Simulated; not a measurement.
`F[CH]([AlH2])[SiH2][SiH3]` + H–F → `FC(F)[SiH2][SiH3]` + `[AlH3]`  (substitution at a C–Al bond)

Isolated molecules relaxed with PBE0-D4/def2-TZVP; ΔE leaves out vibrations. CCSD(T)/CBS is the MP2 limit (def2-TZVPP, def2-QZVPP) plus CCSD(T) − MP2 in def2-TZVPP, frozen cores. This one scheme is used for every species. DFT in def2-TZVPP. B3LYP here is the variant with VWN-RPA as its local correlation; programs differ in this. One conformer a species, not always the lowest.

| level | ΔE (kJ/mol) |
| --- | --- |
| B3LYP | 35.1 |
| HF/def2-TZVPP | 16.8 |
| SCS-MP2/def2-TZVPP | 48.3 |
| CCSD/def2-TZVPP | 46.5 |

Task: What does CCSD(T)/CBS give? (Best estimate.)

Result: The calculation gave: +58.4 kJ/mol. The listed levels differ from it by -23.3, -41.6, -10.1, -11.9 kJ/mol.

Largest T1 diagnostic among the species: 0.013.

The D4 term adds +9.9 kJ/mol with B3LYP and +5.6 kJ/mol with PBE0; it sums over pairs of atoms, weighted by their polarisabilities, and B3LYP, whose exchange is more repulsive, gets the larger term. In def2-TZVPP, CCSD(T) changes the Hartree–Fock value by +33.1 kJ/mol (the triples alone add +3.4 kJ/mol) and MP2 changes it by +42.7 kJ/mol.

CCSD(T)/CBS has its own doubt, a few kJ/mol and more with outer-core shells, so smaller differences from it don't rank the levels.

Wall-clock times of runs on species here (2 to 13 atoms): PBE0-D4/def2-TZVPP single point (4 runs), 0.15 to 4.1 s each; CCSD(T)/def2-TZVPP single point (4 runs), 0.25 s to 4.1 min each. They ran on 2 to 4 threads of Arm Neoverse V1 or Arm Neoverse V2 (where recorded). Some hosts were shared, and the program was a development build.
